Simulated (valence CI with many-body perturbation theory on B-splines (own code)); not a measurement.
Results of a calculation; reference values are marked as such.
# Rh²⁴⁺: what the settings do

Level of theory: valence CI with perturbative core correlation (CI+MBPT): three valence electrons over a frozen Dirac-Fock core [Ar], radial functions for each j: 6 s, 6 p, 5 d, 5 f, 1 g, with the one-electron correlation potential Σ1 (screened to all orders), the two-electron term Σ2, the three-electron term Σ3, Breit, model QED; selected single and double excitations, second order for the rest, scaled by the run's own slope (own B-spline code, finite nucleus).

No measured levels were compared; by estimate terms of the open shell hold to 2 to 4 % of their energy, and close levels can change places. Only levels of the ground parity were solved; by the run's estimate the other parity begins above the list, which can be wrong where configurations are misplaced.

The reference run has the lowest level 3d3 4F_3/2 and an ionisation energy of 1201.75 eV. Its largest variational space holds 2221 state functions.

Names give the largest LS component (configuration and term), which can be under half, so a name can repeat, a term be missing and a line seem to break the LS rules; names also repeat where a configuration has a term twice. Letters in brackets count levels of one name in rising energy.

Changed runs:
A. highest l with Σ1, explicit Σ2 and valence Breit (higher l get mean screening factors) 3 → 1
B. screening of Σ1 on → off
C. highest l in the core sums 6 → 7
D. cutoff of virtual states (hartree) 4050 → 40.5 (bad on purpose)

Excitation energies of the reference run in cm⁻¹, and shifts in cm⁻¹:

```
                 Level  Reference      A        B       C      D
            3d3 4F_5/2      27075   -729      +36    -1.0    -99
            3d3 4F_7/2      49038   -293      +54    -1.4   -106
            3d3 4F_9/2      64124   +498      +57    -1.3   -0.1
            3d3 4P_3/2      70381   +406      +29    -0.3    -19
            3d3 4P_1/2      80684    +51      +40    -0.6    -33
            3d3 2G_7/2     104878   -618      +70    -1.3   +127
            3d3 2H_9/2     109442  -1182      +74    -1.5   +281
            3d3 4P_5/2     114542  -1261      +74    -1.5   -148
        3d3 2D_3/2 [a]     128928   -871      +84    -1.6   -224
            3d3 2P_1/2     137603   +322      +87    -1.7   -179
           3d3 2H_11/2     147993  -1441      +90    -1.6   +521
        3d3 2D_5/2 [a]     158547    +41      +99    -1.8   -197
Ionisation energy (eV)    1201.75  -2.34  -0.0011  -0.017  -0.85
```

Cost: 5 timed runs behind this needed 6 to 13 s of wall time each (median 12 s), on one thread of Intel Xeon 6975P-C (Granite Rapids). The hosts were shared, so the times are rough.
